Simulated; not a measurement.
Reactions of `CC(C)(F)S`.

Program: an electronic-structure code. Geometries: PBE0-D4/def2-TZVP. ΔE: electronic, gas phase. CBS: MP2 limit from def2 TZ/QZ plus the TZ coupled-cluster correction, frozen cores. This one scheme is used for every species, atoms too. DFT in def2-TZVPP. B3LYP here is the variant with VWN-RPA as its local correlation; programs differ in this. Open shells (•) are unrestricted, without spin–orbit coupling. Spin–orbit coupling would lower the free atoms: a little for C, F, S. One conformer a species, not always the lowest.

```tsv
reaction	CCSD(T)/CBS(def2) (kJ/mol)
`CC(C)(F)S` + `O[SiH2]F` → `CO[SiH2]F` + `CC(F)S`	?
`CC(C)(F)S` → `CSC(C)F`	14
`CC(C)(F)S` → `FCCCS`	18
`CC(C)(F)S` + `OB(O)S` → `COB(O)S` + `CC(F)S`	57
`CC(C)(F)S` + SiH₄ → `CC(C)([SiH3])S` + H–F	-57
`CC(C)(F)S` + H–F → `CC(C)(F)F` + H₂S	?
`CC(C)(F)S` → 3 C• + F• + 7 H• + S•	?
`CC(C)(F)S` + H₂O → `CC(C)(O)F` + H₂S	-14
`CC(C)(F)S` → `[CH2]` (triplet) + `CC(F)S`	446
`CC(C)(F)S` + H₂O → `CC(O)(F)S` + CH₄	4
```

Question: Fill in the missing values. (An estimate is asked.)

Answer: Computed: `CC(C)(F)S` + `O[SiH2]F` → `CO[SiH2]F` + `CC(F)S`: +66.6 kJ/mol; `CC(C)(F)S` + H–F → `CC(C)(F)F` + H₂S: -16.2 kJ/mol; `CC(C)(F)S` → 3 C• + F• + 7 H• + S•: +4506.7 kJ/mol.

Largest T1 diagnostic: 0.012, for `OB(O)S`.

Wall-clock times of runs on species here: PBE0-D4/def2-TZVP vibrational analysis (13 runs), 0.8 s to 4.3 min each. They ran on 2 to 4 threads of various AMD EPYC, Arm Neoverse and Intel Xeon processors (where recorded). Some shared hosts; development build.
